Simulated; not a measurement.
trans-[CrCl2(acac)2]2- (C10H14Cl2CrO4²⁻), relaxed as a quintet with UKS r2SCAN-D4/def2-SVP, starting from the GFN2-xTB (ALPB water) geometry. Force threshold 0.03 eV/Å.

A multiply charged anion in the gas phase is held together partly by the finite basis. The highest occupied level of the charge -2 quintet lies above zero (up to 5.18 eV). The electron is either unbound and held by the finite basis, or the level is raised by self-interaction error. At r2SCAN-D4/def2-SVP a triplet of charge -2 lies 0.39 eV below the quintet, each at its own geometry.

Start:

```xyz
31

Cr    0.008    0.000    0.000
Cl   -1.597   -1.715   -0.172
Cl    1.616    1.712    0.170
O    -1.150    1.199   -1.118
C    -1.141    1.318   -2.417
C    -2.137    2.308   -2.989
C    -0.296    0.611   -3.274
C     0.663   -0.327   -2.892
C     1.506   -1.013   -3.949
O     0.909   -0.679   -1.660
H    -2.049    2.353   -4.069
H    -3.145    2.003   -2.708
H    -1.952    3.291   -2.557
H    -0.395    0.809   -4.332
H     1.229   -0.667   -4.938
H     1.362   -2.091   -3.877
H     2.558   -0.802   -3.760
O     1.164   -1.197    1.124
C     1.145   -1.318    2.422
C     2.134   -2.309    3.002
C     0.295   -0.611    3.275
C    -0.662    0.328    2.886
C    -1.513    1.014    3.936
O    -0.897    0.682    1.653
H     2.056   -2.334    4.083
H     1.934   -3.298    2.591
H     3.143   -2.022    2.707
H     0.386   -0.809    4.333
H    -1.251    0.660    4.927
H    -2.564    0.812    3.732
H    -1.361    2.091    3.871
```

**Question.** Estimate the energy that the relaxation releases and the steps that it takes.

**Answer.** 4.7 kcal/mol, in 4 steps; 17 s on 2 threads of AMD EPYC 7R13 on a shared host and a share (18 GiB) of an NVIDIA H100 80GB HBM3. No frequencies were taken in this run, so the end may be a saddle point.

**Question.** Does the start keep its bonding and symmetry?

**Answer.** By distances, no bond broke or formed. The bond that changes most is Cr1–O18, from 2.01 to 1.97 Å (atoms count from 1). Point group D2h at the start, D2h at the end, both within 0.05 Å; within 0.015 Å the end is C2v.

**Question.** Predict the relaxed structure.

**Answer.** 
```csv
atom,x (Å),y (Å),z (Å)
Cr1,0.006,0.006,0.001
Cl2,-1.623,-1.732,-0.173
Cl3,1.636,1.743,0.174
O4,-1.140,1.191,-1.081
C5,-1.134,1.309,-2.362
C6,-2.141,2.298,-2.902
C7,-0.292,0.606,-3.248
C8,0.669,-0.336,-2.832
C9,1.527,-1.041,-3.858
O10,0.908,-0.678,-1.615
H11,-2.109,2.385,-4.001
H12,-3.165,2.005,-2.597
H13,-1.967,3.298,-2.459
H14,-0.393,0.803,-4.322
H15,1.298,-0.733,-4.892
H16,1.395,-2.138,-3.774
H17,2.599,-0.848,-3.655
O18,1.154,-1.178,1.083
C19,1.139,-1.303,2.364
C20,2.135,-2.304,2.903
C21,0.293,-0.605,3.248
C22,-0.665,0.340,2.832
C23,-1.530,1.039,3.856
O24,-0.895,0.690,1.615
H25,2.105,-2.386,4.003
H26,1.947,-3.304,2.464
H27,3.161,-2.024,2.593
H28,0.385,-0.810,4.321
H29,-1.312,0.721,4.889
H30,-2.601,0.851,3.641
H31,-1.395,2.137,3.783
```
Bond lengths: 8 × C–C 1.41 to 1.51 Å; 4 × C–O 1.29 Å; 4 × Cr–O 1.97 Å; 2 × Cl–Cr 2.39 Å; 14 × C–H 1.10 to 1.11 Å.
